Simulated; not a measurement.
# Reading a saddle point

A first-order saddle point of CH8N2Si, singlet, PBE0-D4/def2-TZVP, with one imaginary mode of 1264i cm⁻¹:

```xyz
12
angstrom
Si -0.8214 0.9071 0.5801
N 0.5966 -0.2509 0.2665
C 0.3981 -1.5116 -0.4429
N -0.0704 1.8753 -0.5219
H 0.7931 0.7271 -0.4211
H -0.8387 1.1877 2.0501
H -2.0646 0.1267 0.2898
H 1.2610 -0.3418 1.0269
H -0.0596 -2.2689 0.1970
H -0.2645 -1.3320 -1.2907
H 1.3472 -1.8957 -0.8220
H -0.2766 2.7772 -0.9118
```

Computed with an electronic-structure code (basis: def2-TZVPP and def2-QZVPP); correlated methods freeze the cores. Extrapolation: Hartree–Fock as exp(−7.88 √X), correlation as X^−2.97.

(1) Which contacts change along the imaginary mode, and what lies on either side? (Judge from chemistry; the calculation decides.)

(2) Which side is lower, and how far does the saddle lie above each? (To be estimated.)

No T1 diagnostic of these runs exceeds 0.013.

## Answers

(1) By the calculation: The step is CH₈N₂Si ([CH3][NH][SiH2][NH2]) → SiNH₃ ([NH][SiH2]) + CH₅N ([CH3][NH2]) (still joined by a long Si–N bond), with the molecules in contact on both sides. Shortening one way: N2–H5; lengthening the same way: Si1–N2, N4–H5.
| pair | one side (Å) | saddle (Å) | other side (Å) |
| --- | --- | --- | --- |
| N2–H5 | 3.15 | 1.21 | 1.02 |
| Si1–N2 | 1.71 | 1.86 | 1.92 |
| N4–H5 | 1.01 | 1.44 | 2.53 |

(2) By the calculation: The side with Si1–N2, N4–H5 short is lower by 1.864 eV; the saddle lies 2.197 eV above it and 0.333 eV above the other (CCSD(T) at an estimated basis limit (MP2 extrapolated from triple and quadruple zeta, plus CCSD(T) − MP2 in triple zeta); electronic energies).

Labels in which every atom is bracketed show which atoms are joined, not bond orders.

For scale, one of the runs: CCSD(T)/def2-TZVPP, 247 basis functions (an equivalent command: `dft run in.yaml --threads 4`). Hardware: 4 CPU threads, shared host. Wall time 100 s; peak host memory 5.1 GiB.
